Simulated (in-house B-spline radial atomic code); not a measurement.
Ra8+: [Ar] 3d10 4s1 4p6 4d10 4f14 5s2 5p6 5d10 6s2 6p1 (with a hole in an inner shell)

Level of theory: Dirac-Hartree-Fock, average of configuration, Fermi nucleus of rms radius 5.7211 fm; calculated with a radial B-spline atomic code at the basis-set limit.

Z_r = [3n² - l(l+1)]/(2<r>); Z_e = n√(-2ε); the last column is Slater's effective charge. Values are occupation-weighted means over j. An effective charge above Z reflects the relativistic contraction of the inner shells.

```tsv
shell	electrons	ε (eV)	<r> (bohr)	Z_r	Z_e	Slater
1s	2	-104790	0.01457	102.99	87.76	87.70
2s	2	-19529	0.06043	99.28	75.77	83.85
2p	6	-16728	0.0557	89.76	70.13	83.85
3s	2	-5020	0.1571	85.93	57.63	76.75
3p	6	-4210.6	0.1595	78.35	52.78	76.75
3d	10	-3347.3	0.1463	71.77	47.06	66.85
4s	1	-1370.6	0.3437	69.82	40.15	60.60
4p	6	-1088.3	0.3645	63.10	35.77	60.60
4d	10	-765.95	0.3806	55.18	30.01	49.85
4f	14	-427.72	0.3817	47.16	22.43	38.45
5s	2	-380.64	0.7264	51.63	26.45	31.20
5p	6	-293.47	0.8085	45.14	23.22	31.20
5d	10	-184.55	0.9492	36.35	18.41	17.85
6s	2	-130.02	1.517	35.60	18.55	13.00
6p	1	-107.34	1.726	30.70	16.85	13.00
```

The least bound orbital is 6p3/2 at -104.3 eV, and it is also the most diffuse (<r> = 1.771 bohr). The part-filled 4s shell lies below the filled 6s shell in orbital energy.

Spin-orbit splittings of the orbital energies (j = l + 1/2 above j = l - 1/2 when positive): 2p 3080 eV, 3p 709.4 eV, 3d 146 eV, 4p 184.2 eV, 4d 34.73 eV, 4f 8.642 eV, 5p 42.07 eV, 5d 6.368 eV, 6p 9.138 eV.

For the 1s electron the small component carries 11.5 % of the norm, the zero-frequency Breit interaction raises the level by 436.9 eV, self-energy by 293 eV, and vacuum polarisation lowers it by 68.55 eV.

The calculation behind this took 0.98 s on one thread (processor not recorded).
